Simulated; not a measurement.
Results at the PBE0-D4/def2-TZVP geometry: LUMO energy (B3LYP/def2-TZVPP) -0.88 eV; LUMO energy (PBE/def2-TZVPP) -1.50 eV; HOMO energy (B3LYP/def2-TZVPP) -6.62 eV.

Problem. Which molecule gave them?
A. `C=N[C](=C)[GeH3]`
B. `[SiH3][C](=S)[GeH3]`
C. `[GeH3][SiH]1CS1`
D. `C=[C](Cl)[AlH][SiH3]`

Solution. C. The others give `C=[C](Cl)[AlH][SiH3]`: -2.40, -2.99, -7.39; `C=N[C](=C)[GeH3]`: -1.60, -2.39, -7.08; `[SiH3][C](=S)[GeH3]`: -3.25, -3.97, -6.08.

B3LYP here is the variant with VWN-RPA as its local correlation; programs differ in this.

Wall-clock times of runs on species here: PBE0-D4/def2-TZVP relaxation (4 runs), 23 to 70 s each. They ran on 4 threads of various Arm Neoverse and Intel Xeon processors. Shared hosts; development build.
